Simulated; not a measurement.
Computed with an electronic-structure code on PBE0-D4/def2-TZVP structures; ΔE is electronic, products minus reactants. CCSD(T)/CBS is the MP2 limit (def2-TZVPP, def2-QZVPP) plus CCSD(T) − MP2 in def2-TZVPP, frozen cores. Functionals use def2-TZVPP. B3LYP here is the variant with VWN-RPA as its local correlation; programs differ in this. Each species was taken in one conformer, which may not be the lowest.

`BCB(C)Cl` + `OB[SiH3]` → `BC[SiH2]BO` + `CBCl`  (formal exchange of groups at a C–B bond)

```csv
level,ΔE (kJ/mol),difference from CCSD(T)/CBS
r2SCAN-D4,6.1,-1.1
PBE0-D4,5.9,-1.3
B3LYP-D4,9.1,1.9
ωB97X-V,9.6,2.4
ωB97M-V,6.9,-0.3
PBE,3.7,-3.5
r2SCAN,5.9,-1.3
PBE0,5.5,-1.7
HF/def2-TZVPP,16.7,9.5
MP2/def2-TZVPP,7.9,0.7
SCS-MP2/def2-TZVPP,9.6,2.4
CCSD/def2-TZVPP,10.3,3.1
CCSD(T)/def2-TZVPP,8.8,1.6
HF/CBS(def2),16.3,9.1
MP2/CBS(def2),6.3,-0.9
CCSD/CBS(def2),8.7,1.5
CCSD(T)/CBS,7.2,0
```

Largest T1 diagnostic among the species: 0.014.

In def2-TZVPP, CCSD(T) changes the Hartree–Fock value by −8.0 kJ/mol (the triples alone add −1.5 kJ/mol) and MP2 changes it by −8.8 kJ/mol.

CCSD(T)/CBS has its own doubt, a few kJ/mol and more with outer-core shells, so smaller differences from it don't rank the levels.

Wall-clock times of runs on species here (7 to 13 atoms): PBE0-D4/def2-TZVPP single point (4 runs), 1.9 to 3.1 s each; CCSD(T)/def2-TZVPP single point (4 runs), 13 s to 3.1 min each. They ran on 2 to 4 threads of Arm Neoverse V1 or Arm Neoverse V2 (where recorded). Some hosts were shared with other jobs. The program was a development build.
